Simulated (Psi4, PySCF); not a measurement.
C2H6BClOS (SMILES COB(Cl)SC), singlet, at a GFN2-xTB geometry, atoms displaced at random by about 0.08 Å a coordinate. Base run: TPSS/STO-3G, gradient in PySCF.

PySCF was given this input:
```python
from pyscf import gto, scf, dft

mol = gto.M(
    atom='''
B     0.06289048    0.38812771    0.01567041
Cl    0.50010662    1.84280339    0.54539415
O    -0.89155925   -0.00948153   -0.92209566
C    -1.65229692    0.91848518   -1.65374372
H    -1.45530245    1.83401626   -1.34748615
H    -1.26342394    0.77471469   -2.75019903
H    -2.73522662    0.62834736   -1.63795065
S     0.91764851   -0.96277492    0.84851986
C     0.15315978   -2.57763747   -0.12326612
H    -0.89394056   -2.61044218    0.07454999
H     0.58905307   -3.44706943    0.24299797
H     0.38052743   -2.42283064   -1.31785467
''',
    basis='sto-3g',
    verbose=4,
)

mf = dft.RKS(mol)
mf.xc = 'tpss'
mf.kernel()
g = mf.nuc_grad_method()
grad = g.kernel()
```

Programs used: Psi4, PySCF; a row that names a program was run with it.

The coordinate followed is x of atom 5.

Each row names what was changed in the base input (with any setting that the change needs).

```
change                                                  dE/dx (Eh/bohr)  net force (Eh/bohr)
------------------------------------------------------  ---------------  -------------------
base                                                          -0.013029             0.000224
conv_tol = 1e-4                                               -0.013019             0.000224
grids.level = 0; grid_response = on                           -0.012827             0.000000
code = psi4                                                   -0.013033             0.000202
grids.level = 1; grid_response = on                           -0.012968             0.000000
finite difference step (bohr) = 1e-3; conv_tol = 1e-11        -0.013037                    -
grids.level = 0; grid_response = off                          -0.013578             0.034800
density fitting = on; auxbasis_response = off                 -0.013033             0.004168
finite difference step (bohr) = 0.01; conv_tol = 1e-11        -0.013034                    -
grids.level = 5; grid_response = on                           -0.013034             0.000000
grids.level = 5; grid_response = off                          -0.013033             0.000017
finite difference step (bohr) = 0.2; conv_tol = 1e-11         -0.011821                    -
```

The net force is zero for an exact gradient.
